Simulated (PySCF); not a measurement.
The vertical singlet excitations below were computed for one of the candidates. Computed with PySCF 2.14.0, density-fitted response routines, TDDFT CAM-B3LYP/def2-SVPD, vertical, gas phase, core orbitals frozen in the response. Geometries: GFN2-xTB, one conformer each.

```csv
state,λ (nm),f
S1,211.3,0.0006
S2,199.2,0.0066
S3,194.8,0.0008
S4,172.1,0.0001
S5,170.4,0.0093
S6,168.7,0.023
S7,165.1,0.0054
S8,153.4,0.584
```

Triplets computed (Tamm–Dancoff): 5.03, 5.41, 5.48 eV.

Problem. Which candidate is it?
A. `[SiH3]CC1=CC=C[SiH2]1`
B. `N#CC1=CC=C[SiH2]1`
C. `[SiH2](O[SiH3])C#CC`
D. `C=Cc1ccco1`
E. `ClC1=CC=C[SiH2]1`

Solution. C. Its S1, at 5.87 eV, is the highest among the candidates; the nearest of the others has S1 at 4.99 eV. S1 is HOMO→LUMO (64%), HOMO→LUMO+4 (10%). Löwdin shares by element: HOMO carbon 78%, silicon 8% or more; LUMO silicon 38%, carbon 23% or more (atoms not listed hold the other 39%). At the same level the other candidates give, for their lowest levels:
- `N#CC1=CC=C[SiH2]1`: 303 nm (f 0.144); 246 nm (f 0.000); 206 nm (f 0.004); 196 nm (f 0.000); 192 nm (f 0.050); T1 2.33 eV; HOMO -8.48, LUMO -1.50 eV
- `C=Cc1ccco1`: 248 nm (f 0.468); 205 nm (f 0.010); 193 nm (f 0.002); 186 nm (f 0.006); 181 nm (f 0.013); T1 2.96 eV; HOMO -7.33, LUMO 0.15 eV
- `ClC1=CC=C[SiH2]1`: 301 nm (f 0.096); 233 nm (f 0.000); 206 nm (f 0.001); 201 nm (f 0.002); 193 nm (f 0.002); T1 2.44 eV; HOMO -7.85, LUMO -0.67 eV
- `[SiH3]CC1=CC=C[SiH2]1`: 304 nm (f 0.116); 221 nm (f 0.000); 214 nm (f 0.000); 208 nm (f 0.003); 195 nm (f 0.002); T1 2.47 eV; HOMO -7.45, LUMO -0.30 eV

Conformer computed: `[CH3:1][C:2]#[C:3][SiH2:4][O:5][SiH3:6]`: C3–Si4–O5–Si6 -33°.

Time and hardware: 5 timed runs behind this (TDDFT CAM-B3LYP/def2-SVPD; inputs of 11 to 17 atoms) needed 23 to 69 s of wall time each (median 34 s), on one thread of AMD EPYC 9R45 or Intel Xeon at 2.5 GHz (where recorded). Some hosts were shared, so the times are rough.
